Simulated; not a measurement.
Values are calculated unless marked as measured or tabulated.
The mercury ion Hg3+, 77 electrons, occupied as [Kr] 4d10 4f14 5s2 5p5 5d10 (not the ground configuration). Level of theory: scalar-relativistic Kohn-Sham, LDA (Slater exchange, VWN5 correlation), spin-polarised, spherical densities, point nucleus; open shells are filled with parallel spins first (spin-orbit coupling, left out, can overturn this in heavy ions) (a radial shooting solver on a logarithmic mesh with Libxc functionals).

Normalised radial functions P(r) = r R(r), r in bohr:

r	5s down	5d down
0.001468	0.1147	0.0000
0.002243	0.1500	0.0001
0.003427	0.1876	0.0003
0.005236	0.2178	0.0008
0.008001	0.2204	0.0024
0.01223	0.1639	0.0073
0.01868	0.0180	0.0207
0.02855	-0.1993	0.0548
0.04362	-0.3455	0.1274
0.06613	-0.1776	0.2390
0.101	0.3134	0.3201
0.1544	0.4339	0.1815
0.2359	-0.3342	-0.2379
0.3605	-0.6384	-0.4661
0.5509	0.5351	0.0166
0.8419	1.2708	0.7571
1.286	0.6773	0.9247
1.966	0.1222	0.5462
3.004	0.0059	0.1594
4.59	0.0000	0.0172

5s down: eigenvalue -154.45 eV, 4 radial nodes at r = 0.0194, 0.0782, 0.203, 0.469 bohr, <r> = 0.896 bohr, 90 % of the charge inside 1.28 bohr. 5d down: eigenvalue -43.549 eV, 2 radial nodes at r = 0.189, 0.546 bohr, <r> = 1.38 bohr, 90 % of the charge inside 2.08 bohr.

Timing: the run behind this took 0.29 s on one thread (processor not recorded).
